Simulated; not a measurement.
A nudged elastic band was laid between two geometries of BCl2F + H2 (6 atoms, charge 0, multiplicity 1).

These are results of RKS B3LYP-D4/cc-pVDZ, not measurements.

```yaml
movable_images: 5
climbing_image: yes
spring: 5.0 eV/Å²
optimiser: quadratic models (default)
start_path: through a guess of the saddle point
force_threshold: 0.05 eV/Å
iteration_limit: 60
end_points: relaxed
```

Initial state:

```xyz
6
Properties=species:S:1:pos:R:3
B -0.004 0.516 -0.087
F -0.004 0.780 1.211
Cl 1.529 0.386 -0.934
Cl -1.536 0.315 -0.920
H 0.063 -2.465 0.840
H 0.064 -2.058 1.484
```

Final state:

```xyz
6
Properties=species:S:1:pos:R:3
B 0.015 -0.484 -0.543
F 0.018 -0.087 1.907
Cl 1.523 0.351 -0.895
Cl -1.530 0.288 -0.881
H 0.040 -1.639 -0.232
H 0.046 -0.956 2.239
```

(1) Which bonds break or form, and what moves?

(2) Give the energies along the band, and the barrier.

(3) What is the geometry of the highest image?

(4) What are the harmonic wavenumbers there?

Answers

(1) Bonds broken: B1–F2, H5–H6. Bonds formed: B1–H5, F2–H6. BCl2F + H2 becomes BCl2H + FH.

(2) The forces met the threshold. The highest image is number 4 of 0 to 6, 2.04 eV above the first end and 0.82 eV above the last; the last end lies 1.21 eV above the first. A vibrational analysis at the climbing image gives one clearly imaginary mode, 1224i cm⁻¹: a first-order saddle point. The orbitals stay closed-shell, which can raise the energy where a bond breaks towards radicals; this wasn't checked here.

```tsv
image	path coordinate (Å)	energy (eV)	B1–F2 (Å)	H5–H6 (Å)	B1–H5 (Å)
0	0.00	0.00	1.32	0.76	3.12
1	0.51	0.03	1.33	0.76	2.67
2	1.02	0.22	1.33	0.76	2.19
3	1.53	0.93	1.39	0.79	1.68
4	2.04	2.04	1.62	1.06	1.33
5	2.74	1.31	2.22	1.71	1.21
6	3.44	1.21	2.48	2.56	1.20
```

(3) 
```xyz
6
Properties=species:S:1:pos:R:3
B 0.014 -0.288 -0.016
F 0.021 0.062 1.570
Cl 1.547 0.197 -0.772
Cl -1.546 0.145 -0.748
H 0.038 -1.579 0.319
H 0.037 -1.063 1.242
```

(4) 1224i, 246, 258, 372, 682, 696, 847, 916, 1152, 1375, 2023, 2179 cm⁻¹.

Time of the run: 4.9 min on 1 thread of Intel(R) Xeon(R) 6975P-C (Granite Rapids), with other jobs on the host, peak memory 0.16 GiB.
